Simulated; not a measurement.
Er III, configuration [Xe] 4f12.

Method: scalar-relativistic Kohn-Sham, exchange-only PBE, spin-polarised, spherical densities, finite nucleus; open shells are filled with parallel spins first (spin-orbit coupling, left out, can overturn this in heavy ions); Fermi nuclear charge, rms radius 5.2516 fm; computed with a radial shooting solver on a logarithmic mesh with Libxc functionals.

Energy parts (eV):
| part | energy |
|---|---|
| total | -355938.10 |
| kinetic | 385924.33 |
| electron-nucleus | -872736.02 |
| Hartree | 138312.58 |
| exchange | -7438.99 |

Orbitals (lengths in bohr, moments of r in powers of bohr; r(90%) holds 90 % of the orbital's charge):
orbital  occ.  eigenvalue (eV)      <r^4>  r(90%)
1s up       1        -57376.87  8.644e-07  0.0369
1s down     1        -57376.87  8.644e-07  0.0369
2s up       1        -9650.518  0.0001344   0.134
2s down     1        -9650.497  0.0001344   0.134
2p up       3        -8538.245  0.0001021   0.125
2p down     3        -8538.230  0.0001021   0.125
3s up       1        -2172.659   0.005079   0.330
3s down     1        -2171.776   0.005074   0.330
3p up       3        -1834.227   0.005365   0.336
3p down     3        -1833.344   0.005358   0.336
3d up       5        -1410.232   0.004211   0.317
3d down     5        -1409.560   0.004203   0.317
4s up       1        -439.7307     0.1237   0.730
4s down     1        -437.8180     0.1238   0.730
4p up       3        -328.4106     0.1639   0.784
4p down     3        -326.5245     0.1641   0.785
4d up       5        -179.2540     0.2563   0.878
4d down     5        -177.3952     0.2574   0.879
4f up       7         -17.0035      2.796    1.43
4f down     5         -15.3788      3.404    1.48
5s up       1         -65.5357      4.651    1.81
5s down     1         -64.5918      4.755    1.82
5p up       3         -39.9099      10.05    2.20
5p down     3         -39.2398      10.38    2.21

The highest occupied level is 4f down at -15.379 eV. The electron density at the nucleus is 9.197e+05 e/bohr^3 (large components only).

The calculation behind this took 0.25 s on one thread (processor not recorded).
